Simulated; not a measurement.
The gradient vanishes at this geometry of Al2F2 (point group C2v).

```xyz
4

Al     0.0000     0.0000    -0.2463
Al     0.0000     0.0000     2.5335
F      1.3967     0.0000    -1.1436
F     -1.3967     0.0000    -1.1436
```
Charge 0, spin multiplicity 1.

### Question
Is this stationary point a minimum or a saddle point for PBE0-D3(BJ)/def2-TZVP, restricted? Give the evidence from the Hessian.

### Answer
Minimum. Modes (cm⁻¹): 64, 133, 193, 309, 753, 856. The finite-difference Hessian keeps the D3 coordination weights fixed. Another start of this set ends 16.0 kcal/mol lower at this level (planar, 4 bonds (2 Al with 2 neighbours, 2 F with 2 neighbours); D2h). The multiplicity was held at 1; other spin states were not compared, and one may lie lower.
